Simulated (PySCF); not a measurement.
Molecule: `InChI=1S/C5H6O2S2/c1-9(6,7)5-2-3-8-4-5/h2-4H,1H3`.

Geometry (Å), atoms numbered from 1 in this order:
```xyz
15

C    -2.1060    0.6652    0.2783
S    -1.2249   -0.7865   -0.3671
O    -1.5916   -1.9316    0.4185
O    -1.4131   -0.8402   -1.7896
C     0.4796   -0.3928   -0.0280
C     1.2626    0.4544   -0.8438
C     2.5165    0.6140   -0.3509
S     2.7546   -0.2697    1.1076
C     1.1461   -0.8592    1.0581
H    -3.1646    0.5105    0.1112
H    -1.8941    0.7409    1.3369
H    -1.7600    1.5386   -0.2589
H     0.8947    0.8927   -1.7524
H     3.3225    1.1945   -0.7531
H     0.7733   -1.5228    1.8114
```

Frames of a GFN2-xTB Langevin trajectory at 400 K; GIAO PBE0/pcSseg-1 shieldings in PySCF 2.14.0 with density-fitted response routines, gas phase, non-relativistic; equivalent atoms averaged within each frame.

Scale: TMS for ¹³C (σref 186.93), ¹H (σref 31.72); ³³S (σref 503.73) against CS2; ¹⁷O (σref 336.08) vs H2O (reference shieldings calculated alike). The references are static minima.

**Question.** How do the shifts (ppm) fluctuate along the trajectory?

**Answer.** 
```csv
time (fs),C5,C7,C9,C6,C1,S8,S2,O3/O4,H14,H13
optimised geometry,150.3,135.9,140.0,131.0,51.9,242,282,212.0,7.31,7.43
250,154.5,150.6,138.4,134.3,47.2,292,269,203.4,8.31,8.07
425,154.8,143.6,138.1,136.7,43.7,270,269,221.1,7.91,6.64
625,159.5,146.0,137.1,126.1,56.6,293,309,232.6,7.98,7.48
800,149.9,140.0,139.5,123.8,50.5,280,282,239.0,7.93,6.05
1000,158.6,146.8,135.6,134.8,50.4,294,287,231.3,7.40,8.99
mean of frames,155.5,145.4,137.7,131.1,49.7,286,283,225.5,7.90,7.45
standard deviation,3.8,3.9,1.4,5.8,4.7,10,16,13.9,0.33,1.16
```

5 frames give an uncertainty of the mean of about the standard deviation over 2.2 at best, since frames this close in time may not be independent; classical motion lacks zero-point vibration, and the reference would need the same averaging.

Timing: 6 timed runs behind this (PBE0/pcSseg-1 NMR shielding; inputs of 15 atoms) took 37 s to 2.6 min of wall time each (median 2.3 min), on one thread of Intel Xeon at 2.5 GHz (where recorded). Some hosts were shared with other jobs.
